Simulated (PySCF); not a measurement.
Al(H)3(SH2) (AlH5S), SMILES S.[AlH3] (of its parts, which are bonded in the computed structure), neutral, multiplicity 1. Atoms are numbered in the order given.

```xyz
7

Al    -1.3372    -0.0082     0.0000
H     -1.5245     0.7778     1.3755
H     -1.5245     0.7778    -1.3755
H     -1.5087    -1.5956     0.0000
S      1.1941     0.1081     0.0000
H      1.4177    -0.7913     0.9735
H      1.4177    -0.7913    -0.9735
```
Charge 0, spin multiplicity 1.

Coordinates come from a PBE0-D3(BJ)/def2-TZVP optimisation.

Calculation: PySCF with HF/def2-TZVPD.

Mulliken values depend strongly on the basis, most of all with diffuse functions as here. ESP charges are fitted to the potential on shells at 1.4 to 2.0 van der Waals radii. Atomic charges (e):

```
atom    IAO     ESP fit  meta-Löwdin  Mulliken
----  -----  ----------  -----------  --------
Al1    0.56  (withheld)         0.36      0.45
H2    -0.27  (withheld)        -0.21     -0.21
H3    -0.27  (withheld)        -0.21     -0.21
H4    -0.28  (withheld)        -0.21     -0.21
S5     0.07  (withheld)         0.07     -0.42
H6     0.10  (withheld)         0.10      0.30
H7     0.10  (withheld)         0.10      0.30
```

Question: Some entries are withheld; supply them. (Estimate from the structure and the level; the computed values follow.)

Answer: 
- Al1, ESP fit: 0.78
- H2, ESP fit: -0.31
- H3, ESP fit: -0.31
- H4, ESP fit: -0.36
- S5, ESP fit: -0.15
- H6, ESP fit: 0.18
- H7, ESP fit: 0.18
